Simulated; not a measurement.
## Nudged elastic band run: AlBH7NSi

Input file:

```yaml
crystal:
  periodic: [false, false, false]
  atoms:
    - { symbol: B, position_ang: [-1.566209, 1.663207, 0.509197] }
    - { symbol: Al, position_ang: [-0.090429, 0.133672, 0.414327] }
    - { symbol: "N", position_ang: [0.693715, -0.564134, 1.869105] }
    - { symbol: Si, position_ang: [0.665639, -0.825309, -1.739195] }
    - { symbol: H, position_ang: [-2.764359, 1.427255, 0.534259] }
    - { symbol: H, position_ang: [-1.290595, 2.852272, 0.459605] }
    - { symbol: H, position_ang: [1.405005, -1.299729, 1.841635] }
    - { symbol: H, position_ang: [0.509672, -0.303846, 2.841496] }
    - { symbol: H, position_ang: [1.101808, 0.237914, -2.721136] }
    - { symbol: H, position_ang: [-0.433045, -1.608031, -2.422274] }
    - { symbol: H, position_ang: [1.834297, -1.770171, -1.566419] }
basis:
  gaussian: { orbitals: def2-SVP }
hamiltonian:
  xc: pbe
neb:
  order_check: false
  images: 5
  f_tol: 0.05
  max_iterations: 60
  final_atoms:
    - { symbol: B, position_ang: [-1.04636243, 0.88188319, -0.79586236] }
    - { symbol: Al, position_ang: [0.63097561, 1.40605847, 0.22045972] }
    - { symbol: "N", position_ang: [0.92977466, -0.56609149, 0.66776156] }
    - { symbol: Si, position_ang: [-0.43794791, -0.99303846, -0.61367081] }
    - { symbol: H, position_ang: [-1.80825704, 1.39727543, -1.58374044] }
    - { symbol: H, position_ang: [-1.35320219, 1.11251297, 0.43674408] }
    - { symbol: H, position_ang: [1.85146698, -0.94871665, 0.40973651] }
    - { symbol: H, position_ang: [0.7510477, -0.90570772, 1.62532149] }
    - { symbol: H, position_ang: [1.40483049, 2.33916572, 1.28222486] }
    - { symbol: H, position_ang: [-1.19543323, -2.10586547, 0.08780591] }
    - { symbol: H, position_ang: [0.33860634, -1.67437599, -1.71618052] }
  initial_path:
    images:
      - { positions_ang: [[-1.566209, 1.663207, 0.509197], [-0.090429, 0.133672, 0.414327], [0.693715, -0.564134, 1.869105], [0.665639, -0.825309, -1.739195], [-2.764359, 1.427255, 0.534259], [-1.290595, 2.852272, 0.459605], [1.405005, -1.299729, 1.841635], [0.509672, -0.303846, 2.841496], [1.101808, 0.237914, -2.721136], [-0.433045, -1.608031, -2.422274], [1.834297, -1.770171, -1.566419]] }
      - { positions_ang: [[-1.48215137, 1.66540105, 0.41736767], [-0.01141827, 0.19202086, 0.34401693], [0.72364734, -0.48563452, 1.86703533], [0.57894277, -0.90404662, -1.72861219], [-2.49267523, 1.60177997, 0.09274144], [-1.40778504, 2.66293029, 0.71441526], [1.52882104, -1.11856921, 1.78847615], [0.41409385, -0.56629502, 2.61419583], [0.91704248, 0.40628003, -2.32007568], [-0.49100879, -1.80187579, -2.13288252], [1.78799021, -1.70889103, -1.63607821]] }
      - { positions_ang: [[-1.39809374, 1.66759509, 0.32553834], [0.06759246, 0.25036971, 0.27370686], [0.75357969, -0.40713505, 1.86496567], [0.49224655, -0.98278425, -1.71802938], [-2.22099146, 1.77630494, -0.34877612], [-1.52497508, 2.47358858, 0.96922551], [1.65263709, -0.93740941, 1.73531729], [0.3185157, -0.82874405, 2.38689565], [0.73227696, 0.57464606, -1.91901536], [-0.54897259, -1.99572059, -1.84349105], [1.74168342, -1.64761105, -1.70573741]] }
      - { positions_ang: [[-1.31403611, 1.66978914, 0.233709], [0.14660319, 0.30871857, 0.20339679], [0.78351203, -0.32863557, 1.862896], [0.40555032, -1.06152187, -1.70744657], [-1.94930769, 1.95082992, -0.79029368], [-1.64216511, 2.28424687, 1.22403577], [1.77645313, -0.75624962, 1.68215844], [0.22293755, -1.09119307, 2.15959548], [0.54751144, 0.74301209, -1.51795504], [-0.60693638, -2.18956538, -1.55409957], [1.69537663, -1.58633108, -1.77539662]] }
      - { positions_ang: [[-1.22481155, 1.40715382, -0.10948145], [0.30806066, 0.67449854, 0.20908443], [0.83226624, -0.40778755, 1.46451785], [0.12438425, -1.03869407, -1.34285465], [-1.90229081, 1.76631176, -1.05477593], [-1.54584414, 1.8936689, 0.96160521], [1.80145775, -0.82040529, 1.2580178], [0.39897427, -1.02936462, 1.98150415], [0.83328446, 1.2750633, -0.58456174], [-0.80310199, -2.16166541, -1.00679774], [1.24311986, -1.61567938, -1.75565792]] }
      - { positions_ang: [[-1.13558699, 1.1445185, -0.4526719], [0.46951814, 1.04027851, 0.21477207], [0.88102045, -0.48693952, 1.0661397], [-0.15678183, -1.01586627, -0.97826273], [-1.85527392, 1.58179359, -1.31925818], [-1.44952316, 1.50309094, 0.69917464], [1.82646237, -0.88456097, 0.83387715], [0.57501098, -0.96753617, 1.80341282], [1.11905747, 1.80711451, 0.34883156], [-0.99926761, -2.13376544, -0.45949592], [0.7908631, -1.64502769, -1.73591922]] }
      - { positions_ang: [[-1.04636243, 0.88188319, -0.79586236], [0.63097561, 1.40605847, 0.22045972], [0.92977466, -0.56609149, 0.66776156], [-0.43794791, -0.99303846, -0.61367081], [-1.80825704, 1.39727543, -1.58374044], [-1.35320219, 1.11251297, 0.43674408], [1.85146698, -0.94871665, 0.40973651], [0.7510477, -0.90570772, 1.62532149], [1.40483049, 2.33916572, 1.28222486], [-1.19543323, -2.10586547, 0.08780591], [0.33860634, -1.67437599, -1.71618052]] }
```

Launched with:

```bash
$ dft run input.yaml --threads 2 --pin off --max-ram 3072MiB --backend cpu --events-out ev --progress --plain --runs-dir out
```

Output, in part (warnings, iteration lines):

```
NEB end point (image 0): max|allowed force component| = 1.160e-2 eV/Å (the criterion of neb.relax_end_points is 1.000e-2)
NEB end point (image 6): max|allowed force component| = 1.122e-2 eV/Å (the criterion of neb.relax_end_points is 1.000e-2)
NEB iter   1: max|band force component| = 1.844e1 eV/Å  barrier→ = 8.8812 eV  barrier← = 9.9045 eV  Δτ_max = 0.2000 Å  (331 SCF iters)
NEB iter   2: max|band force component| = 7.575e0 eV/Å  barrier→ = 4.4797 eV  barrier← = 5.5030 eV  Δτ_max = 0.2000 Å  (184 SCF iters)
NEB iter   3: max|band force component| = 4.439e0 eV/Å  barrier→ = 3.3465 eV  barrier← = 4.3697 eV  Δτ_max = 0.2000 Å  (172 SCF iters)
NEB iter   4: max|band force component| = 2.739e0 eV/Å  barrier→ = 3.1464 eV  barrier← = 4.1697 eV  Δτ_max = 0.1982 Å  (163 SCF iters)
NEB iter   5: max|band force component| = 4.083e0 eV/Å  barrier→ = 2.7059 eV  barrier← = 3.7291 eV  Δτ_max = 0.1022 Å  (155 SCF iters)
NEB iter   6: max|band force component| = 3.605e0 eV/Å  barrier→ = 2.3403 eV  barrier← = 3.3635 eV  Δτ_max = 0.1007 Å  (143 SCF iters)
NEB iter   7: max|band force component| = 2.299e0 eV/Å  barrier→ = 2.0544 eV  barrier← = 3.0777 eV  Δτ_max = 0.1005 Å  (145 SCF iters)
NEB iter   8: max|band force component| = 1.274e0 eV/Å  barrier→ = 1.8481 eV  barrier← = 2.8713 eV  Δτ_max = 0.2000 Å  (143 SCF iters)
NEB iter   9: max|band force component| = 8.983e-1 eV/Å  barrier→ = 1.5059 eV  barrier← = 2.5292 eV  Δτ_max = 0.1998 Å  (146 SCF iters)
NEB iter  10: max|band force component| = 1.062e0 eV/Å  barrier→ = 1.3281 eV  barrier← = 2.3513 eV  Δτ_max = 0.1009 Å  (144 SCF iters)
NEB iter  11: max|band force component| = 9.033e-1 eV/Å  barrier→ = 1.3456 eV  barrier← = 2.3688 eV  Δτ_max = 0.1019 Å  (140 SCF iters)
NEB iter  12: max|band force component| = 7.302e-1 eV/Å  barrier→ = 1.3451 eV  barrier← = 2.3684 eV  CI = image 3  Δτ_max = 0.1006 Å  (141 SCF iters)
NEB iter  13: max|band force component| = 8.724e-1 eV/Å  barrier→ = 1.5713 eV  barrier← = 2.5945 eV  CI = image 3  Δτ_max = 0.2000 Å  (142 SCF iters)
NEB iter  14: max|band force component| = 9.579e-1 eV/Å  barrier→ = 1.5877 eV  barrier← = 2.6110 eV  CI = image 3  Δτ_max = 0.2000 Å  (141 SCF iters)
NEB iter  15: max|band force component| = 9.271e-1 eV/Å  barrier→ = 1.5704 eV  barrier← = 2.5937 eV  CI = image 3  Δτ_max = 0.2000 Å  (139 SCF iters)
NEB iter  16: max|band force component| = 8.420e-1 eV/Å  barrier→ = 1.6333 eV  barrier← = 2.6566 eV  CI = image 3  Δτ_max = 0.2000 Å  (142 SCF iters)
NEB iter  17: max|band force component| = 1.015e0 eV/Å  barrier→ = 1.8122 eV  barrier← = 2.8354 eV  CI = image 3  Δτ_max = 0.2000 Å  (149 SCF iters)
NEB iter  18: max|band force component| = 1.406e0 eV/Å  barrier→ = 1.9171 eV  barrier← = 2.9404 eV  CI = image 3  Δτ_max = 0.1992 Å  (145 SCF iters)
NEB iter  19: max|band force component| = 1.602e0 eV/Å  barrier→ = 1.9116 eV  barrier← = 2.9349 eV  CI = image 3  Δτ_max = 0.1999 Å  (143 SCF iters)
NEB iter  20: max|band force component| = 1.391e0 eV/Å  barrier→ = 1.7870 eV  barrier← = 2.8103 eV  CI = image 3  Δτ_max = 0.1994 Å  (142 SCF iters)
NEB iter  21: max|band force component| = 1.141e0 eV/Å  barrier→ = 1.6479 eV  barrier← = 2.6711 eV  CI = image 3  Δτ_max = 0.1987 Å  (140 SCF iters)
NEB iter  22: max|band force component| = 1.088e0 eV/Å  barrier→ = 1.5608 eV  barrier← = 2.5840 eV  CI = image 3  Δτ_max = 0.1004 Å  (140 SCF iters)
NEB iter  23: max|band force component| = 9.422e-1 eV/Å  barrier→ = 1.4733 eV  barrier← = 2.4965 eV  CI = image 3  Δτ_max = 0.2000 Å  (141 SCF iters)
NEB iter  24: max|band force component| = 7.805e-1 eV/Å  barrier→ = 1.3146 eV  barrier← = 2.3379 eV  CI = image 3  Δτ_max = 0.2000 Å  (139 SCF iters)
NEB iter  25: max|band force component| = 1.025e0 eV/Å  barrier→ = 1.0918 eV  barrier← = 2.1150 eV  CI = image 3  Δτ_max = 0.2000 Å  (140 SCF iters)
NEB iter  26: max|band force component| = 1.205e0 eV/Å  barrier→ = 0.8419 eV  barrier← = 1.8651 eV  CI = image 3  Δτ_max = 0.2000 Å  (141 SCF iters)
NEB iter  27: max|band force component| = 1.326e0 eV/Å  barrier→ = 0.6573 eV  barrier← = 1.6806 eV  CI = image 4  Δτ_max = 0.2000 Å  (140 SCF iters)
NEB iter  28: max|band force component| = 1.100e0 eV/Å  barrier→ = 0.5630 eV  barrier← = 1.5863 eV  CI = image 4  Δτ_max = 0.2000 Å  (140 SCF iters)
NEB iter  29: max|band force component| = 1.046e0 eV/Å  barrier→ = 0.5348 eV  barrier← = 1.5581 eV  CI = image 2  Δτ_max = 0.2000 Å  (141 SCF iters)
NEB iter  30: max|band force component| = 5.795e-1 eV/Å  barrier→ = 0.5815 eV  barrier← = 1.6048 eV  CI = image 4  Δτ_max = 0.2000 Å  (141 SCF iters)
NEB iter  31: max|band force component| = 4.629e-1 eV/Å  barrier→ = 0.4856 eV  barrier← = 1.5089 eV  CI = image 4  Δτ_max = 0.2000 Å  (139 SCF iters)
NEB iter  32: max|band force component| = 1.637e0 eV/Å  barrier→ = 0.4424 eV  barrier← = 1.4656 eV  CI = image 2  Δτ_max = 0.2000 Å  (141 SCF iters)
NEB iter  33: max|band force component| = 8.165e-1 eV/Å  barrier→ = 0.6630 eV  barrier← = 1.6862 eV  CI = image 4  Δτ_max = 0.2000 Å  (142 SCF iters)
NEB iter  34: max|band force component| = 2.632e-1 eV/Å  barrier→ = 0.4221 eV  barrier← = 1.4453 eV  CI = image 4  Δτ_max = 0.2000 Å  (143 SCF iters)
NEB iter  35: max|band force component| = 4.810e-1 eV/Å  barrier→ = 0.5063 eV  barrier← = 1.5296 eV  CI = image 4  Δτ_max = 0.1004 Å  (137 SCF iters)
NEB iter  36: max|band force component| = 4.466e-1 eV/Å  barrier→ = 0.4632 eV  barrier← = 1.4865 eV  CI = image 4  Δτ_max = 0.2000 Å  (140 SCF iters)
NEB iter  37: max|band force component| = 3.947e-1 eV/Å  barrier→ = 0.3983 eV  barrier← = 1.4216 eV  CI = image 4  Δτ_max = 0.2000 Å  (143 SCF iters)
NEB iter  38: max|band force component| = 2.629e0 eV/Å  barrier→ = 0.3702 eV  barrier← = 1.3934 eV  CI = image 2  Δτ_max = 0.1998 Å  (141 SCF iters)
NEB iter  39: max|band force component| = 7.184e-1 eV/Å  barrier→ = 0.4503 eV  barrier← = 1.4736 eV  CI = image 4  Δτ_max = 0.2000 Å  (145 SCF iters)
NEB iter  40: max|band force component| = 2.557e0 eV/Å  barrier→ = 0.6169 eV  barrier← = 1.6401 eV  CI = image 2  Δτ_max = 0.2000 Å  (142 SCF iters)
NEB iter  41: max|band force component| = 8.973e-1 eV/Å  barrier→ = 0.4508 eV  barrier← = 1.4740 eV  CI = image 4  Δτ_max = 0.2000 Å  (141 SCF iters)
NEB iter  42: max|band force component| = 1.160e0 eV/Å  barrier→ = 0.7498 eV  barrier← = 1.7731 eV  CI = image 2  Δτ_max = 0.2000 Å  (146 SCF iters)
NEB iter  43: max|band force component| = 8.750e-1 eV/Å  barrier→ = 0.6578 eV  barrier← = 1.6810 eV  CI = image 4  Δτ_max = 0.2000 Å  (140 SCF iters)
NEB iter  44: max|band force component| = 9.562e-1 eV/Å  barrier→ = 0.6461 eV  barrier← = 1.6693 eV  CI = image 2  Δτ_max = 0.2000 Å  (148 SCF iters)
NEB iter  45: max|band force component| = 5.696e-1 eV/Å  barrier→ = 0.6986 eV  barrier← = 1.7219 eV  CI = image 4  Δτ_max = 0.2000 Å  (143 SCF iters)
NEB iter  46: max|band force component| = 9.874e-1 eV/Å  barrier→ = 0.6266 eV  barrier← = 1.6498 eV  CI = image 2  Δτ_max = 0.2000 Å  (142 SCF iters)
NEB iter  47: max|band force component| = 5.920e-1 eV/Å  barrier→ = 0.6892 eV  barrier← = 1.7124 eV  CI = image 4  Δτ_max = 0.2000 Å  (143 SCF iters)
NEB iter  48: max|band force component| = 6.377e-1 eV/Å  barrier→ = 0.6118 eV  barrier← = 1.6350 eV  CI = image 2  Δτ_max = 0.2000 Å  (142 SCF iters)
NEB iter  49: max|band force component| = 3.526e-1 eV/Å  barrier→ = 0.6769 eV  barrier← = 1.7002 eV  CI = image 4  Δτ_max = 0.2000 Å  (140 SCF iters)
NEB iter  50: max|band force component| = 3.270e-1 eV/Å  barrier→ = 0.7604 eV  barrier← = 1.7836 eV  CI = image 4  Δτ_max = 0.2000 Å  (141 SCF iters)
NEB iter  51: max|band force component| = 1.215e0 eV/Å  barrier→ = 0.8699 eV  barrier← = 1.8932 eV  CI = image 4  Δτ_max = 0.1005 Å  (150 SCF iters)
NEB iter  52: max|band force component| = 7.309e-1 eV/Å  barrier→ = 0.7744 eV  barrier← = 1.7976 eV  CI = image 4  Δτ_max = 0.2000 Å  (143 SCF iters)
NEB iter  53: max|band force component| = 7.760e-1 eV/Å  barrier→ = 1.0528 eV  barrier← = 2.0760 eV  CI = image 2  Δτ_max = 0.1983 Å  (144 SCF iters)
NEB iter  54: max|band force component| = 5.389e-1 eV/Å  barrier→ = 0.7224 eV  barrier← = 1.7457 eV  CI = image 2  Δτ_max = 0.2000 Å  (142 SCF iters)
NEB iter  55: max|band force component| = 1.140e0 eV/Å  barrier→ = 0.7048 eV  barrier← = 1.7280 eV  CI = image 4  Δτ_max = 0.2000 Å  (144 SCF iters)
NEB iter  56: max|band force component| = 8.379e-1 eV/Å  barrier→ = 0.9193 eV  barrier← = 1.9426 eV  CI = image 2  Δτ_max = 0.2000 Å  (145 SCF iters)
NEB iter  57: max|band force component| = 7.482e-1 eV/Å  barrier→ = 0.6699 eV  barrier← = 1.6932 eV  CI = image 2  Δτ_max = 0.1994 Å  (148 SCF iters)
NEB iter  58: max|band force component| = 9.998e-1 eV/Å  barrier→ = 0.5083 eV  barrier← = 1.5316 eV  CI = image 2  Δτ_max = 0.2000 Å  (142 SCF iters)
NEB iter  59: max|band force component| = 7.457e-1 eV/Å  barrier→ = 0.4445 eV  barrier← = 1.4677 eV  CI = image 2  Δτ_max = 0.2000 Å  (146 SCF iters)
NEB iter  60: max|band force component| = 1.432e0 eV/Å  barrier→ = 0.2629 eV  barrier← = 1.2861 eV  CI = image 5  Δτ_max = 0.1014 Å  (145 SCF iters)
Error: NEB band did not converge after 60 iterations: max|band force component| = 1.43e0 eV/Å (threshold 5.0e-2); raise `neb.max_iterations` in a new run, which can start from the last band evaluated (`neb.initial_path`, with `crystal.atoms` and `neb.final_atoms` set to its first and last images), …
```

The run ended unconverged. The band didn't meet its force threshold, so its energies are provisional: the largest band force was still 1.43 eV/Å, and over the last iterations the top moved between 0.26 and 0.51 eV. Neighbouring images lie up to 3.5 Å apart, so the band is torn or far too coarse. The orbitals stay closed-shell, which can raise the energy where a bond breaks towards radicals; this wasn't checked here.

Final band (atoms are numbered from 1 in the order of the input):

```csv
image,path coordinate (Å),energy (eV),Si4–H9 (Å),B1–Si4 (Å),Al2–H9 (Å)
0,0.00,0.000,1.51,4.03,3.36
1,2.82,0.055,1.51,4.11,3.33
2,5.64,0.233,1.52,3.55,3.25
3,9.12,0.223,3.55,3.81,2.35
4,12.58,0.149,3.65,4.20,1.88
5,15.95,0.263,3.43,3.42,1.60
6,19.32,-1.023,4.25,1.98,1.61
```

The run took 4.6 min on 2 threads of Intel(R) Xeon(R) Platinum 8559C (Emerald Rapids) (shared host), peak memory 0.15 GiB.
